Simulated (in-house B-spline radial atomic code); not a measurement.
The outermost shell (largest non-relativistic mean radius) with and without relativity; Dirac values are averaged over j. Computed with a radial B-spline atomic code at the basis-set limit: non-relativistic Hartree-Fock and Dirac-Hartree-Fock, averages of the configuration (point nuclei without relativity, finite nuclei with it).

| ion | configuration | outermost shell | radius non-relativistic (bohr) | radius Dirac (bohr) | radius change (%) | level non-relativistic (eV) | level Dirac (eV) | spin-orbit splitting (eV) |
| --- | --- | --- | --- | --- | --- | --- | --- | --- |
| He+ | 1s1 | 1s | 0.75 | 0.74995 | -0.0071 | -54.423 | -54.426 | - |
| C+ | [He] 2s2 2p1 | ? | ? | ? | ? | ? | ? | ? |
| Ge+ | [Ar] 3d10 4s2 4p1 | 4p | 2.591 | 2.5826 | -0.32401 | -15.361 | -15.355 | 0.21783 |
| As+ | [Ar] 3d10 4s2 4p2 | ? | ? | ? | ? | ? | ? | ? |
| Cs+ | [Kr] 4d10 5s2 5p6 | 5p | 2.1016 | 2.0779 | -1.1251 | -23.368 | -23.48 | 1.8384 |
| Eu+ | [Xe] 4f7 6s1 | 6s | 4.3049 | 4.0876 | -5.047 | -9.889 | -10.422 | - |
| Er+ | [Xe] 4f12 6s1 | 6s | 4.1052 | 3.8489 | -6.242 | -10.360 | -11.061 | - |
| Yb+ | [Xe] 4f14 6s1 | ? | ? | ? | ? | ? | ? | ? |
| Os+ | [Xe] 4f14 5d6 6s1 | 6s | 3.2576 | 2.9125 | -10.594 | -13.402 | -15.419 | - |
| Po+ | [Xe] 4f14 5d10 6s2 6p3 | 6p | 2.7169 | 2.6278 | -3.2804 | -16.544 | -16.853 | 2.9778 |
| Pa+ | [Rn] 5f2 7s2 | 7s | 4.3992 | 3.9416 | -10.401 | -9.950 | -11.175 | - |
| Pu+ | [Rn] 5f6 7s1 | 7s | 4.6254 | 4.0062 | -13.388 | -9.234 | -10.737 | - |
| No+ | [Rn] 5f14 7s1 | 7s | 4.3361 | 3.6073 | -16.807 | -9.836 | -11.919 | - |

Fill in the row of C+.

outermost shell: 2s; radius non-relativistic (bohr): 1.4755; radius Dirac (bohr): 1.4748; radius change (%): -0.050969; level non-relativistic (eV): -31.396; level Dirac (eV): -31.413.

Fill in the row of As+.

outermost shell: 4p; radius non-relativistic (bohr): 2.339; radius Dirac (bohr): 2.3308; radius change (%): -0.35189; level non-relativistic (eV): -17.684; level Dirac (eV): -17.682; spin-orbit splitting (eV): 0.32186.

Fill in the row of Yb+.

outermost shell: 6s; radius non-relativistic (bohr): 4.0346; radius Dirac (bohr): 3.7617; radius change (%): -6.765; level non-relativistic (eV): -10.538; level Dirac (eV): -11.315.

Which member changes most?

Nobelium (No+): its 7s shell contracts by 16.8 %.

Run times: 26 timed runs behind this needed 0.02 to 2.3 s of wall time each (median 0.21 s), on one thread (processor not recorded).
